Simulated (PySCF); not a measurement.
## ³¹P chemical shifts

- σ from GIAO-PBE0/pcSseg-1
- geometry from GFN2-xTB
- program: PySCF 2.14.0 with density-fitted response routines
- rapidly exchanging positions averaged, single conformer, no relativistic terms, gas phase

Shieldings were converted by a linear fit to measured shifts: ³¹P (scatter 18.1 ppm rms vs H3PO4, solution or neat liquid). A few per cent of atoms miss by over 2 rms, more outside the fitted compound classes.

Problem. Give the ³¹P shifts of `CP1(=O)CC[SiH2]CC1`.

Solution. 
| compound | environment | δ (ppm) |
| --- | --- | --- |
| CP1(=O)CC[SiH2]CC1 | phosphorus bonded to 3 C, O, in a 6-membered ring | 11.3 |

Problem. Order these by ³¹P shift, lowest first.
A. [SiH3]CP1CCOCC1
B. Cc1ccc(C=O)cp1
C. CC#CPc1ccco1
D. CC(=S)C#C[Si@@H](C)P
E. C[Si@H]1CC[P@H](=O)CC1
F. C=Cc1ocpc1C=C

Solution. D (-223.9 ppm, phosphorus bonded to Si, 2 H), C (-108.1 ppm, phosphorus bonded to 2 C, H), A (-54.0 ppm, phosphorus bonded to 3 C, in a 6-membered ring), E (12.8 ppm, phosphorus bonded to 2 C, O, H, in a 6-membered ring), F (115.6 ppm, phosphorus bonded to 2 C, in a 5-membered ring), B (193.0 ppm, phosphorus bonded to 2 C, in a 6-membered ring).

Run times: 7 timed runs behind this (PBE0/pcSseg-1 NMR shielding; inputs of 16 to 21 atoms) needed 32 s to 2.7 min of wall time each (median 98 s), on one thread of Arm Neoverse V1 or Intel Xeon at 2.5 GHz (where recorded). Some hosts were shared with other jobs.
